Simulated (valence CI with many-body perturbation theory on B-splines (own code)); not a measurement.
## E1 line list for Cm⁸³⁺

Calculated by valence CI with perturbative core correlation (CI+MBPT): three valence electrons over a frozen Dirac-Fock core [Ne], a basis of 11 s, 11 p, 9 d, 7 f, 5 g, 2 h, 1 i functions for each j, with the one-electron correlation potential Σ1 (screened to all orders), the two-electron term Σ2, the three-electron term Σ3, Breit, model QED; selected single and double excitations, second order for the rest (own B-spline code, finite nucleus).

No measured spectrum was set against this ion. As an estimate, large intervals hold to a few tenths of a per cent, small ones and those within an open d or f shell to about a per cent.

Lines 201 to 250 of 269 in falling wavelength, among levels below 3899.7 eV, chosen from the strongest by gf and those to the six lowest levels. Wavelengths and rates use the calculated energies. Electric multipoles are in the length gauge, E1 and E2 with the static RPA response of the core. Weak lines are less certain than strong ones. Lines between different terms over intervals too small for the method are left out, as are lines whose strength nearly cancels. The highest levels of a list are the least certain.

Levels are named by their leading jj configuration (3d3/2^4 stands for four electrons in 3d with j = 3/2), which in mixed levels can hold well under half, so a name can repeat and another be missing. Letters in brackets count levels of one name in rising energy.

```csv
λ vac (Å),Upper,Lower,A (s⁻¹),S (a.u.) with core polarisation,S without
7.459,(3s 3d3/2^2) J=5/2,(3s 3p1/2 3d3/2) J=5/2,1.81e+13,2.22e-02,2.25e-02
7.453,(3s 3p3/2 3d3/2) J=1/2 [b],(3s 3p1/2 3p3/2) J=3/2 [b],2.21e+11,9.05e-05,9.17e-05
7.448,(3s 3d3/2^2) J=5/2,(3p1/2^2 3p3/2) J=3/2,1.23e+12,1.50e-03,1.52e-03
7.447,(3s 3d3/2 3d5/2) J=5/2 [b],(3s 3p1/2 3d5/2) J=5/2 [a],3.03e+12,3.71e-03,3.75e-03
7.419,(3s 3d3/2^2) J=3/2,(3s 3p1/2 3d3/2) J=3/2 [a],4.75e+12,3.83e-03,3.87e-03
7.406,(3s 3p3/2 3d3/2) J=5/2 [c],(3s 3p1/2 3p3/2) J=5/2,6.34e+12,7.63e-03,7.72e-03
7.355,(3s 3p3/2 3d3/2) J=3/2 [b],(3s 3p1/2 3p3/2) J=3/2 [a],1.02e+12,8.01e-04,8.10e-04
7.291,(3s 3p3/2 3d3/2) J=5/2 [c],(3s 3p1/2 3p3/2) J=3/2 [a],3.39e+11,3.89e-04,3.93e-04
7.241,(3s 3p3/2 3d3/2) J=1/2 [b],(3s 3p1/2 3p3/2) J=3/2 [a],3.44e+10,1.29e-05,1.30e-05
6.680,(3s 3p3/2 3d5/2) J=5/2 [a],(3s 3p1/2 3p3/2) J=3/2 [b],1.42e+11,1.25e-04,1.27e-04
6.618,(3s 3p3/2 3d5/2) J=3/2 [a],(3s 3p1/2 3p3/2) J=3/2 [b],2.72e+11,1.56e-04,1.58e-04
6.601,(3s 3p3/2 3d5/2) J=5/2 [a],(3s 3p1/2 3p3/2) J=5/2,3.65e+11,3.10e-04,3.14e-04
6.565,(3s 3p3/2 3d5/2) J=7/2 [a],(3s 3p1/2 3p3/2) J=5/2,2.35e+11,2.63e-04,2.66e-04
6.541,(3s 3p3/2 3d5/2) J=3/2 [a],(3s 3p1/2 3p3/2) J=5/2,3.62e+09,2.00e-06,2.03e-06
6.533,(3s 3p1/2 3d5/2) J=3/2,(3s 3p1/2^2) J=1/2,9.51e+11,5.23e-04,5.30e-04
6.509,(3s 3p3/2 3d5/2) J=5/2 [a],(3s 3p1/2 3p3/2) J=3/2 [a],4.01e+09,3.28e-06,3.31e-06
6.507,(3s 3p3/2 3d5/2) J=1/2,(3s 3p1/2 3p3/2) J=3/2 [b],2.59e+11,7.05e-05,7.13e-05
6.465,(3s 3p3/2 3d5/2) J=7/2 [b],(3s 3p1/2 3p3/2) J=5/2,2.33e+11,2.49e-04,2.52e-04
6.451,(3s 3p3/2 3d5/2) J=3/2 [a],(3s 3p1/2 3p3/2) J=3/2 [a],1.42e+11,7.53e-05,7.62e-05
6.451,(3s 3p3/2 3d5/2) J=3/2 [b],(3s 3p1/2 3p3/2) J=3/2 [b],2.18e+08,1.16e-07,1.17e-07
6.443,(3s 3p3/2 3d5/2) J=5/2 [b],(3s 3p1/2 3p3/2) J=3/2 [b],2.05e+11,1.63e-04,1.65e-04
6.377,(3s 3p3/2 3d5/2) J=3/2 [b],(3s 3p1/2 3p3/2) J=5/2,1.79e+11,9.18e-05,9.29e-05
6.369,(3s 3p3/2 3d5/2) J=5/2 [b],(3s 3p1/2 3p3/2) J=5/2,7.36e+10,5.63e-05,5.70e-05
6.345,(3s 3p3/2 3d5/2) J=1/2,(3s 3p1/2 3p3/2) J=3/2 [a],4.76e+08,1.20e-07,1.22e-07
6.291,(3s 3p3/2 3d5/2) J=3/2 [b],(3s 3p1/2 3p3/2) J=3/2 [a],5.09e+09,2.50e-06,2.53e-06
6.284,(3s 3p3/2 3d5/2) J=5/2 [b],(3s 3p1/2 3p3/2) J=3/2 [a],4.97e+10,3.65e-05,3.70e-05
5.923,(3p1/2 3p3/2 3d3/2) J=5/2 [a],(3s^2 3p3/2) J=3/2,3.02e+09,1.86e-06,1.88e-06
5.886,(3p1/2 3p3/2 3d3/2) J=3/2 [a],(3s^2 3p3/2) J=3/2,9.68e+07,3.90e-08,3.96e-08
5.840,(3p1/2 3d3/2^2) J=5/2,(3s 3p1/2 3p3/2) J=3/2 [b],1.38e+10,8.13e-06,8.26e-06
5.809,(3p1/2^2 3d3/2) J=3/2,(3s^2 3p1/2) J=1/2,5.10e+09,1.97e-06,2.01e-06
5.781,(3p1/2 3p3/2 3d3/2) J=3/2 [b],(3s^2 3p3/2) J=3/2,7.29e+08,2.78e-07,2.86e-07
5.780,(3p1/2 3d3/2^2) J=5/2,(3s 3p1/2 3p3/2) J=5/2,3.10e+09,1.77e-06,1.79e-06
5.771,(3p1/2 3p3/2 3d3/2) J=5/2 [b],(3s^2 3p3/2) J=3/2,1.23e+10,7.01e-06,7.13e-06
5.755,(3p1/2 3p3/2 3d3/2) J=1/2 [b],(3s^2 3p3/2) J=3/2,1.22e+09,2.30e-07,2.37e-07
5.709,(3p1/2 3d3/2^2) J=5/2,(3s 3p1/2 3p3/2) J=3/2 [a],1.64e+09,9.06e-07,9.19e-07
5.694,(3s 3d3/2^2) J=3/2,(3s^2 3p3/2) J=3/2,1.96e+09,7.14e-07,7.25e-07
5.671,(3p1/2 3d3/2^2) J=1/2,(3s 3p1/2 3p3/2) J=3/2 [b],6.59e+08,1.19e-07,1.23e-07
5.669,(3p1/2 3d3/2^2) J=3/2,(3s 3p1/2 3p3/2) J=3/2 [b],6.66e+09,2.40e-06,2.44e-06
5.642,(3s 3d3/2^2) J=5/2,(3s^2 3p3/2) J=3/2,9.77e+09,5.19e-06,5.25e-06
5.612,(3p1/2 3d3/2^2) J=3/2,(3s 3p1/2 3p3/2) J=5/2,2.91e+08,1.02e-07,1.03e-07
5.545,(3p1/2 3d3/2^2) J=3/2,(3s 3p1/2 3p3/2) J=3/2 [a],7.63e+08,2.57e-07,2.59e-07
5.169,(3p1/2 3p3/2 3d5/2) J=5/2 [a],(3s^2 3p3/2) J=3/2,9.57e+07,3.92e-08,3.98e-08
5.127,(3p1/2 3p3/2 3d5/2) J=5/2 [b],(3s^2 3p3/2) J=3/2,7.33e+07,2.93e-08,2.95e-08
5.102,(3p1/2 3p3/2 3d5/2) J=1/2,(3s^2 3p3/2) J=3/2,8.00e+08,1.05e-07,1.06e-07
5.092,(3s 3d3/2 3d5/2) J=5/2 [a],(3s^2 3p3/2) J=3/2,4.79e+08,1.87e-07,1.90e-07
5.015,(3s 3d3/2 3d5/2) J=5/2 [b],(3s^2 3p3/2) J=3/2,1.82e+09,6.78e-07,6.88e-07
4.994,(3s 3d3/2 3d5/2) J=3/2 [b],(3s^2 3p3/2) J=3/2,2.20e+09,5.41e-07,5.48e-07
4.969,(3s 3d3/2 3d5/2) J=1/2,(3s^2 3p3/2) J=3/2,8.68e+09,1.05e-06,1.06e-06
4.305,(3p1/2 3p3/2^2) J=3/2,(3s 3p1/2^2) J=1/2,1.75e+09,2.76e-07,2.79e-07
4.279,(3s 3p3/2 3d3/2) J=1/2 [a],(3s 3p1/2^2) J=1/2,1.21e+09,9.36e-08,9.42e-08
```

Timing: the calculation behind this needed 78 s on one thread of Arm Neoverse V2. The host was shared with other jobs.
